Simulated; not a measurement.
B8C. Charge 0, multiplicity 1. Geometry PBE0-D4/def2-SVP.

Cartesian coordinates in Å:
```
C 0.9873 1.3722 -0.2917
B 0.6650 -0.0121 1.9890
B -0.0058 -0.0099 0.0053
B -0.3250 -1.0958 1.5879
B -1.0765 -1.5035 0.3174
B 1.2154 1.0813 1.0584
B 0.3759 1.1345 -1.5285
B -0.6294 0.0716 -2.0021
B -1.2070 -1.0382 -1.1358
```

The restricted singlet is unstable towards broken spin symmetry in Hartree–Fock (as tested in another run); at HF/6-31G, PBE-D4/def2-SVP, PBE-D4/def2-TZVPD, PBE0-D4/def2-SVP and others this wasn't settled. The structure comes from a short search, and lower isomers may exist.

Estimate the orbital energies around the gap (eV) with HF/6-31G, PBE-D4/def2-SVP, PBE-D4/def2-TZVPD, PBE0-D4/def2-SVP, PBE0-D4/def2-TZVP.


```json
{"orbital": "HOMO−13", "HF/6-31G": "-28.57", "PBE-D4/def2-SVP": "-19.35", "PBE-D4/def2-TZVPD": "-19.43", "PBE0-D4/def2-SVP": "-21.83", "PBE0-D4/def2-TZVP": "-21.89"}
{"orbital": "HOMO−12", "HF/6-31G": "-23.91", "PBE-D4/def2-SVP": "-16.01", "PBE-D4/def2-TZVPD": "-16.07", "PBE0-D4/def2-SVP": "-18.19", "PBE0-D4/def2-TZVP": "-18.23"}
{"orbital": "HOMO−11", "HF/6-31G": "-22.77", "PBE-D4/def2-SVP": "-15.21", "PBE-D4/def2-TZVPD": "-15.25", "PBE0-D4/def2-SVP": "-17.30", "PBE0-D4/def2-TZVP": "-17.32"}
{"orbital": "HOMO−10", "HF/6-31G": "-18.51", "PBE-D4/def2-SVP": "-12.16", "PBE-D4/def2-TZVPD": "-12.24", "PBE0-D4/def2-SVP": "-13.96", "PBE0-D4/def2-TZVP": "-14.03"}
{"orbital": "HOMO−9", "HF/6-31G": "-18.48", "PBE-D4/def2-SVP": "-12.14", "PBE-D4/def2-TZVPD": "-12.18", "PBE0-D4/def2-SVP": "-13.95", "PBE0-D4/def2-TZVP": "-13.98"}
{"orbital": "HOMO−8", "HF/6-31G": "-15.44", "PBE-D4/def2-SVP": "-9.93", "PBE-D4/def2-TZVPD": "-9.99", "PBE0-D4/def2-SVP": "-11.52", "PBE0-D4/def2-TZVP": "-11.51"}
{"orbital": "HOMO−7", "HF/6-31G": "-14.49", "PBE-D4/def2-SVP": "-9.91", "PBE-D4/def2-TZVPD": "-9.93", "PBE0-D4/def2-SVP": "-11.34", "PBE0-D4/def2-TZVP": "-11.38"}
{"orbital": "HOMO−6", "HF/6-31G": "-14.00", "PBE-D4/def2-SVP": "-9.04", "PBE-D4/def2-TZVPD": "-9.09", "PBE0-D4/def2-SVP": "-10.56", "PBE0-D4/def2-TZVP": "-10.57"}
{"orbital": "HOMO−5", "HF/6-31G": "-12.96", "PBE-D4/def2-SVP": "-9.02", "PBE-D4/def2-TZVPD": "-8.98", "PBE0-D4/def2-SVP": "-10.28", "PBE0-D4/def2-TZVP": "-10.20"}
{"orbital": "HOMO−4", "HF/6-31G": "-12.74", "PBE-D4/def2-SVP": "-8.06", "PBE-D4/def2-TZVPD": "-8.06", "PBE0-D4/def2-SVP": "-9.52", "PBE0-D4/def2-TZVP": "-9.47"}
{"orbital": "HOMO−3", "HF/6-31G": "-10.78", "PBE-D4/def2-SVP": "-7.81", "PBE-D4/def2-TZVPD": "-7.81", "PBE0-D4/def2-SVP": "-8.87", "PBE0-D4/def2-TZVP": "-8.83"}
{"orbital": "HOMO−2", "HF/6-31G": "-9.47", "PBE-D4/def2-SVP": "-7.33", "PBE-D4/def2-TZVPD": "-7.32", "PBE0-D4/def2-SVP": "-8.20", "PBE0-D4/def2-TZVP": "-8.14"}
{"orbital": "HOMO−1", "HF/6-31G": "-8.64", "PBE-D4/def2-SVP": "-6.54", "PBE-D4/def2-TZVPD": "-6.51", "PBE0-D4/def2-SVP": "-7.39", "PBE0-D4/def2-TZVP": "-7.34"}
{"orbital": "HOMO", "HF/6-31G": "-7.57", "PBE-D4/def2-SVP": "-6.00", "PBE-D4/def2-TZVPD": "-5.98", "PBE0-D4/def2-SVP": "-6.72", "PBE0-D4/def2-TZVP": "-6.68"}
{"orbital": "LUMO", "HF/6-31G": "0.75", "PBE-D4/def2-SVP": "-3.47", "PBE-D4/def2-TZVPD": "-3.47", "PBE0-D4/def2-SVP": "-2.69", "PBE0-D4/def2-TZVP": "-2.67"}
{"orbital": "LUMO+1", "HF/6-31G": "1.03", "PBE-D4/def2-SVP": "-3.16", "PBE-D4/def2-TZVPD": "-3.15", "PBE0-D4/def2-SVP": "-2.50", "PBE0-D4/def2-TZVP": "-2.46"}
{"orbital": "LUMO+2", "HF/6-31G": "1.46", "PBE-D4/def2-SVP": "-3.01", "PBE-D4/def2-TZVPD": "-3.00", "PBE0-D4/def2-SVP": "-2.20", "PBE0-D4/def2-TZVP": "-2.17"}
{"orbital": "LUMO+3", "HF/6-31G": "1.62", "PBE-D4/def2-SVP": "-2.69", "PBE-D4/def2-TZVPD": "-2.67", "PBE0-D4/def2-SVP": "-1.97", "PBE0-D4/def2-TZVP": "-1.93"}
{"orbital": "LUMO+4", "HF/6-31G": "3.55", "PBE-D4/def2-SVP": "-1.67", "PBE-D4/def2-TZVPD": "-1.68", "PBE0-D4/def2-SVP": "-0.66", "PBE0-D4/def2-TZVP": "-0.64"}
{"orbital": "LUMO+5", "HF/6-31G": "3.86", "PBE-D4/def2-SVP": "-1.49", "PBE-D4/def2-TZVPD": "-1.63", "PBE0-D4/def2-SVP": "-0.47", "PBE0-D4/def2-TZVP": "-0.62"}
```

Run times: 5 timed runs behind this (inputs of 9 atoms) took 0.9 to 6.5 s of wall time each (median 1.9 s), on 2 threads of AMD EPYC 7R13, plus one NVIDIA H100 GPU for 2 of the runs. Among them: PBE-D4/def2-SVP single point, 1.5 s on 2 threads; PBE0-D4/def2-SVP single point, 1.9 s on 2 threads; PBE0-D4/def2-TZVP single point, 6 s on one NVIDIA H100 GPU, with 2 threads; PBE-D4/def2-TZVPD single point, 6.5 s on one NVIDIA H100 GPU, with 2 threads. Launch command of the longest: `dft run in.yaml --threads 2 --pin off --events-out ev --progress --plain --max-ram 32768MiB --backend cuda --devices 0, --max-vram 18GiB`. This isn't a like-for-like benchmark. The hosts and some GPUs were shared, and the program was a development build.
